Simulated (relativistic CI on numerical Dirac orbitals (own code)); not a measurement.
# Bk6+: computed level list

Computed by Dirac-Coulomb-Breit CI, separate exchange-only KLI orbitals for each configuration, model QED, valence Slater integrals scaled by 0.7 (own radial code, finite nucleus).

Configuration list (outside the closed core [Rn]): 5f⁵.

The lowest level is 5f⁵ ⁶H°5/2, with 47 % of that term; Hund's rules for 5f⁵ give ⁶H° with J = 5/2, in agreement.

| No. | Configuration | Term | J | E (cm⁻¹) | % | Landé g | Lifetime (s) |
| --- | --- | --- | --- | --- | --- | --- | --- |
| 1 | 5f⁵ | ⁶H° | 5/2 | 0.0 | 47 | 0.530 |  |
| 2 | 5f⁵ | ⁶H° | 7/2 | 7086.8 | 69 | 0.893 | 4.72e-02 |
| 3 | 5f⁵ | ⁶F° | 5/2 | 10503.5 | 28 | 1.021 | 4.41e-02 |
| 4 | 5f⁵ | ⁶F° | 3/2 | 11294.0 | 54 | 0.909 | 9.64e-02 |
| 5 | 5f⁵ | ⁶H° | 9/2 | 12340.4 | 75 | 1.057 | 8.93e-02 |
| 6 | 5f⁵ | ⁶F° | 1/2 | 12490.1 | 70 | -0.423 | 5.71e+00 |
| 7 | 5f⁵ | ⁶H° | 11/2 | 15859.7 | 61 | 1.125 | 3.35e-01 |
| 8 | 5f⁵ | ⁶F° | 7/2 | 16368.1 | 52 | 1.265 | 6.61e-02 |
| 9 | 5f⁵ | ⁴M° | 15/2 | 17212.0 | 21 | 1.038 |  |
| 10 | 5f⁵ | ⁶H° | 13/2 | 18078.1 | 39 | 1.130 | 1.95e+00 |
| 11 | 5f⁵ | ⁶F° | 9/2 | 20692.1 | 52 | 1.298 | 2.07e-01 |
| 12 | 5f⁵ | ⁶F° | 5/2 | 22063.5 | 48 | 1.034 | 1.11e-02 |
| 13 | 5f⁵ | ⁶F° | 11/2 | 24121.1 | 28 | 1.184 | 7.20e-02 |
| 14 | 5f⁵ | ⁶H° | 15/2 | 24129.4 | 36 | 1.095 | 5.59e-02 |
| 15 | 5f⁵ | ⁴F° | 3/2 | 24560.0 | 63 | 0.642 | 1.51e-02 |
| 16 | 5f⁵ | ⁴I° | 9/2 | 24779.2 | 50 | 0.904 | 1.47e-02 |
| 17 | 5f⁵ | ⁴L° | 13/2 | 25555.6 | 44 | 0.993 | 4.04e-02 |
| 18 | 5f⁵ | ⁴K° | 11/2 | 25732.5 | 34 | 1.090 | 3.31e-02 |
| 19 | 5f⁵ | ⁴P° | 5/2 | 25761.4 | 30 | 1.307 | 1.72e-02 |
| 20 | 5f⁵ | ⁴G° | 7/2 | 28173.4 | 39 | 1.030 | 1.78e-02 |
| 21 | 5f⁵ | ²P° | 1/2 | 28351.9 | 66 | 0.401 | 1.57e-02 |
| 22 | 5f⁵ | ⁴M° | 17/2 | 28489.2 | 62 | 1.012 | 4.06e-02 |
| 23 | 5f⁵ | ⁶P° | 3/2 | 29847.4 | 46 | 1.912 | 6.24e-02 |
| 24 | 5f⁵ | ²G° | 7/2 | 31639.9 | 37 | 0.886 | 1.61e-02 |
| 25 | 5f⁵ | ⁴G° | 9/2 | 31887.2 | 41 | 1.055 | 4.69e-02 |
| 26 | 5f⁵ | ⁴L° | 15/2 | 32112.8 | 52 | 1.003 | 5.43e-02 |
| 27 | 5f⁵ | ⁴M° | 19/2 | 32727.5 | 52 | 1.054 | 5.18e-01 |
| 28 | 5f⁵ | ⁴I° | 9/2 | 32939.1 | 29 | 1.027 | 1.87e-02 |
| 29 | 5f⁵ | ⁴H° | 11/2 | 33478.1 | 31 | 1.099 | 5.20e-02 |
| 30 | 5f⁵ | ⁴F° | 5/2 | 33963.7 | 41 | 0.854 | 1.31e-02 |
| 31 | 5f⁵ | ⁴K° | 13/2 | 34185.6 | 56 | 0.959 | 4.58e-02 |
| 32 | 5f⁵ | ²N° | 21/2 | 34235.9 | 41 | 1.070 | 2.00e+01 |
| 33 | 5f⁵ | ²M° | 17/2 | 34922.1 | 40 | 1.018 | 1.44e+00 |
| 34 | 5f⁵ | ⁶H° | 15/2 | 35850.4 | 31 | 1.098 | 1.33e-02 |
| 35 | 5f⁵ | ⁴I° | 13/2 | 35953.2 | 37 | 1.088 | 3.73e-02 |
| 36 | 5f⁵ | ⁴D° | 7/2 | 36117.2 | 38 | 1.420 | 2.48e-02 |
| 37 | 5f⁵ | ²D° | 5/2 | 36131.5 | 24 | 1.288 | 2.01e-02 |
| 38 | 5f⁵ | ⁴D° | 3/2 | 37126.6 | 23 | 1.234 | 2.33e-02 |
| 39 | 5f⁵ | ⁴I° | 11/2 | 37326.0 | 51 | 0.979 | 9.78e-03 |
| 40 | 5f⁵ | ⁴F° | 9/2 | 37983.4 | 24 | 1.077 | 1.87e-02 |
| 41 | 5f⁵ | ⁴L° | 13/2 | 38023.5 | 23 | 1.052 | 1.11e-02 |
| 42 | 5f⁵ | ⁴G° | 5/2 | 38901.4 | 40 | 0.984 | 1.45e-02 |
| 43 | 5f⁵ | ²I° | 11/2 | 39043.7 | 27 | 1.050 | 2.03e-02 |
| 44 | 5f⁵ | ⁴G° | 7/2 | 39185.4 | 54 | 1.015 | 1.04e-02 |
| 45 | 5f⁵ | ⁴F° | 7/2 | 40268.6 | 38 | 1.073 | 1.40e-02 |

Energies count from the lowest computed level; ° marks odd parity; lifetimes are radiative, by E1, M1, E2, M2 decay to levels of this space only; some are left blank where a channel outside the calculation adds to the decay or the decay crosses a small, uncertain gap.

The mean weight of the leading LS term, summed over parents, in these 45 levels is 43 %, and that of the leading jj configuration (from the same eigenvectors) 63 %, so jj coupling describes them better and the LS labels are nominal.

One configuration and one scale for all Slater integrals: terms of lower spin can come out thousands of cm⁻¹ low, and their order can be wrong.

LS names give the leading component of a level, which can be under half, so a name can repeat, a term be missing and a line seem to break the LS rules.

Time and hardware: the calculation behind this took 0.14 s of wall time on one thread (processor not recorded).
